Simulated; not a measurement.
`[OH][Sn][F]` + CH₃SH → `C[S][Sn][F]` + H₂O at 400 K and 1 bar (ligand exchange at the Sn–O bond).

Gas-phase electronic energies from the program, PBE0-D4/def2-TZVP geometries. CBS: MP2 limit from def2 TZ/QZ plus the TZ coupled-cluster correction, frozen cores. This one scheme is used for every species. Elements past krypton have def2 core potentials. For Sn outer-core shells are correlated without core-valence functions, which leaves a few kJ/mol of doubt a bond. One conformer a species, not always the lowest.

```csv
species,CCSD(T)/CBS energy (Eh),H − E (kJ/mol),S (J/(mol·K))
`[OH][Sn][F]`,-389.66871,57.9,310.9
CH₃SH,-438.22835,138.7,269.4
`C[S][Sn][F]`,-751.53065,134.7,370.2
H₂O,-76.37941,69.8,198.6
```

H − E and S are ideal-gas, rigid-rotor, harmonic terms from PBE0-D4/def2-TZVP, for one conformer and one mirror image of each species. 1 Eh = 2625.50 kJ/mol, R = 8.31446 J/(mol·K).

Question: By hand: ΔE, ΔH, ΔS and ΔG.

Answer: ΔE = (-751.53065) + (-76.37941) − (-389.66871) − (-438.22835) = -0.01300 Eh = -34.1 kJ/mol. Δ(H − E) = 134.7 + 69.8 − 57.9 − 138.7 = 7.9, so ΔH = -26.2 kJ/mol. ΔS = 370.2 + 198.6 − 310.9 − 269.4 = -11.5 J/(mol·K). ΔG = -26.2 − 400 × (-11.5)/1000 = -21.6 kJ/mol.

Question: By hand: the equilibrium constant, and the temperature at which ΔG would vanish if ΔH and ΔS stayed fixed.

Answer: log₁₀ K = −ΔG/(RT ln 10) = 2.8. ΔG = 0 at ΔH/ΔS = 2278 K, though so small a ΔS makes that figure unsure.

The number of gas molecules stays the same, so ΔS is small and ΔH decides. A doubt of 5 kJ/mol in ΔE shifts log₁₀ K by 0.7 here. Other conformers and mirror images would add mixing entropy, several J/(mol·K) or more a flexible species. These are equilibria of isolated gas molecules and say nothing of rates. Largest T1 diagnostic: 0.018 (customary marks: 0.02 for closed shells, 0.045 for open ones).

Wall times of runs on species here (3 to 7 atoms): PBE0-D4/def2-TZVP relaxation (4 runs), 0.8 to 37 s each; PBE0-D4/def2-TZVP vibrational analysis (4 runs), 0.8 s to 2.3 min each. They ran on 2 to 4 threads of Arm Neoverse V2 or Intel Xeon 6975P-C (where recorded). Some hosts were shared, so the times are rough. The program was a development build.
